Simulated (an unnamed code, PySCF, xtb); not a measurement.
Energy difference 4 R1 + R2 → 3 P1 + P2 + P3, each structure at its B3LYP-D3(BJ)/def2-TZVP stationary point, reached from a drawn start (curvature not checked).
P1, CH4 (SMILES C) (charge 0, multiplicity 1):
```xyz
5

C      0.0000     0.0000     0.0000
H      0.6289     0.6289     0.6289
H     -0.6289    -0.6289     0.6289
H      0.6289    -0.6289    -0.6289
H     -0.6289     0.6289    -0.6289
```
R1: H2 (SMILES [H][H]), charge 0, multiplicity 1.
P2, HCl (SMILES Cl) (charge 0, multiplicity 1, Z-matrix in Å and degrees):
```
Cl
H 1 1.2820
```
P3, SiH4 (SMILES [SiH4]) (charge 0, multiplicity 1):
```json
[
 {"atom": "Si", "x (Å)": "0.0000", "y (Å)": "0.0000", "z (Å)": "0.0000"},
 {"atom": "H", "x (Å)": "0.8547", "y (Å)": "0.8547", "z (Å)": "0.8547"},
 {"atom": "H", "x (Å)": "-0.8547", "y (Å)": "-0.8547", "z (Å)": "0.8547"},
 {"atom": "H", "x (Å)": "-0.8547", "y (Å)": "0.8547", "z (Å)": "-0.8547"},
 {"atom": "H", "x (Å)": "0.8547", "y (Å)": "-0.8547", "z (Å)": "-0.8547"}
]
```
R2: C3H9ClSi (SMILES C[Si](C)(C)Cl), charge 0, multiplicity 1.

P less R. No zero-point or thermal terms.

Correlated levels freeze the cores.

Programs: unnamed code; PySCF for the D3/D4 terms; xtb for the GFN methods. Each number belongs to the level named beside it.

```json
[
 {"level": "GFN2-xTB", "reaction energy (kcal/mol)": "-59.43"},
 {"level": "HF/cc-pV(D+d)Z", "reaction energy (kcal/mol)": "-22.07"},
 {"level": "PBE-D4/def2-TZVPP", "reaction energy (kcal/mol)": "5.62"},
 {"level": "BLYP/def2-TZVPP", "reaction energy (kcal/mol)": "-6.21"},
 {"level": "BLYP-D3(BJ)/def2-TZVPP", "reaction energy (kcal/mol)": "3.66"},
 {"level": "PBE0-D3(BJ)/def2-TZVPP", "reaction energy (kcal/mol)": "3.63"},
 {"level": "BHLYP/def2-TZVPP", "reaction energy (kcal/mol)": "-7.49"},
 {"level": "B2PLYP-D4/def2-TZVPP", "reaction energy (kcal/mol)": "[?]"},
 {"level": "MP2/cc-pV(T+d)Z", "reaction energy (kcal/mol)": "[?]"}
]
```

Task: Fill in the missing entries.

Result: 
- B2PLYP-D4/def2-TZVPP, reaction energy (kcal/mol): 2.22
- MP2/cc-pV(T+d)Z, reaction energy (kcal/mol): 7.48
